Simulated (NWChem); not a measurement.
System meant: C4H6O; SMILES CC1=COC1

The following NWChem deck was run.

```
start job
memory heap 200 mb stack 900 mb global 1100 mb
geometry units angstroms noautoz
  C      0.003819    -1.958311     0.002989
  C     -0.043575    -0.480499     0.021797
  C     -0.945232     0.501883     0.187192
  O     -0.113657     1.589494     0.048835
  C      0.960012     0.634140    -0.146554
  H      0.674238    -2.359270     0.782304
  H      0.367331    -2.346893    -0.963671
  H     -0.996658    -2.381065     0.175852
  H     -2.014333     0.629039     0.376043
  H      1.414136     0.755957    -1.143401
  H      1.726877     0.743244     0.637529
end
basis spherical
  C library def2-svp
  O library def2-svp
  H library def2-svp
end
dft
  odft
  mult 2
  xc b3lyp
  iterations 150
  mulliken
end
task dft energy
```

End of the output:

```
 ==============================================================================
                                 internuclear angles
 ------------------------------------------------------------------------------
        center 1       |       center 2       |       center 3       |  degrees
 ------------------------------------------------------------------------------
    2 C                |   1 C                |   6 H                |   111.94
    2 C                |   1 C                |   7 H                |   111.94
    2 C                |   1 C                |   8 H                |   110.67
    6 H                |   1 C                |   7 H                |   106.89
    6 H                |   1 C                |   8 H                |   107.58
    7 H                |   1 C                |   8 H                |   107.58
    1 C                |   2 C                |   3 C                |   138.92
    1 C                |   2 C                |   5 C                |   135.67
    3 C                |   2 C                |   5 C                |    85.41
    2 C                |   3 C                |   4 O                |    99.20
    2 C                |   3 C                |   9 H                |   139.70
    4 O                |   3 C                |   9 H                |   121.10
    3 C                |   4 O                |   5 C                |    86.58
    2 C                |   5 C                |   4 O                |    88.81
    2 C                |   5 C                |  10 H                |   117.16
    2 C                |   5 C                |  11 H                |   117.16
    4 O                |   5 C                |  10 H                |   110.73
    4 O                |   5 C                |  11 H                |   110.73
   10 H                |   5 C                |  11 H                |   110.23
 ------------------------------------------------------------------------------
                            number of included internuclear angles:         19
 ==============================================================================

 Summary of "ao basis" -> "" (spherical)
 ------------------------------------------------------------------------------
       Tag                 Description            Shells   Functions and Types
 ---------------- ------------------------------  ------  ---------------------
 C                          def2-svp                 6       14   3s2p1d
 O                          def2-svp                 6       14   3s2p1d
 H                          def2-svp                 3        5   2s1p

                                 NWChem DFT Module
                                 -----------------

 Summary of "ao basis" -> "ao basis" (spherical)
 ------------------------------------------------------------------------------
       Tag                 Description            Shells   Functions and Types
 ---------------- ------------------------------  ------  ---------------------
 C                          def2-svp                 6       14   3s2p1d
 O                          def2-svp                 6       14   3s2p1d
 H                          def2-svp                 3        5   2s1p

      Symmetry analysis of basis
      --------------------------

        a'         68
        a"         32

  number of electrons :                   38
  multiplicity        :                    2
 ------------------------------------------------------------------------
  no. of electrons and multiplicity not compatible                  38
 ------------------------------------------------------------------------
 ------------------------------------------------------------------------
  current input line :
    28: task dft energy
 ------------------------------------------------------------------------
 ------------------------------------------------------------------------
 There is an error in the input file
 ------------------------------------------------------------------------
 For more information see the NWChem manual at https://nwchemgit.github.io

0: no. of electrons and multiplicity not compatible:Received an Error in Communication
```

Problem. Find the fault in this run and fix the input.

Solution. The input was rejected before any calculation. Cause: the multiplicity doesn't fit the number of electrons (an even count wants an odd multiplicity, and the reverse). This input runs:
```
start job
memory heap 200 mb stack 900 mb global 1100 mb
geometry units angstroms noautoz
  C      0.003819    -1.958311     0.002989
  C     -0.043575    -0.480499     0.021797
  C     -0.945232     0.501883     0.187192
  O     -0.113657     1.589494     0.048835
  C      0.960012     0.634140    -0.146554
  H      0.674238    -2.359270     0.782304
  H      0.367331    -2.346893    -0.963671
  H     -0.996658    -2.381065     0.175852
  H     -2.014333     0.629039     0.376043
  H      1.414136     0.755957    -1.143401
  H      1.726877     0.743244     0.637529
end
basis spherical
  * library def2-svp
end
dft
  xc b3lyp
  iterations 150
  mulliken
end
task dft energy
```
It converges to -231.01662 Ha (B3LYP/def2-SVP).
